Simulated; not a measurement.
Neutral radon inside a hard spherical wall (all orbitals vanish at R), configuration held at [Rn] and not refilled when levels cross. All-electron calculation, scalar-relativistic Kohn-Sham, PBEsol, spin-polarised, spherical densities, finite nucleus; Fermi nuclear charge, rms radius 5.6915 fm. Program: a radial shooting solver on a logarithmic mesh with Libxc functionals. Eigenvalues in eV for spin up, with the zero of energy where the potential of the charges vanishes at infinity; a dash marks a level that is unbound or too diffuse for the functional's potential to be trusted. A positive occupied level is held by the wall or, in an anion where self-interaction has pushed it up, behind a barrier. The pressure on the wall is -dE/dV.

R (bohr),E (hartree),kinetic (hartree),e(5p),e(5d),e(6s),e(6p),"e(7s, empty)","e(6d, empty)",pressure (GPa)
free,-23541.3416,26972.136,-127.74,-46.254,-21.907,-7.741,-,-,0
20,-23541.3416,26972.136,-127.74,-46.254,-21.907,-7.741,-,-,< 0.0001
15,-23541.3416,26972.136,-127.74,-46.254,-21.907,-7.741,-0.610,-,< 0.0001
12,-23541.3416,26972.136,-127.74,-46.254,-21.907,-7.740,-0.498,1.526,< 0.0001
10,-23541.3415,26972.137,-127.74,-46.248,-21.902,-7.736,-0.235,1.935,0.00225
6,-23541.3161,26972.338,-126.94,-45.463,-21.239,-7.084,4.052,5.103,2.48
3,-23538.2724,26986.347,-107.32,-26.978,-3.770,15.403,74.393,43.965,1460
2.5,-23533.2727,27006.546,-91.747,-12.442,15.233,40.660,140.50,80.911,6200
1.5,-23450.6046,27284.277,19.882,110.89,253.37,325.66,721.11,418.83,273000

Time and hardware: 9 timed runs behind this took 0.28 to 0.34 s of wall time each (median 0.31 s), on one thread (processor not recorded).
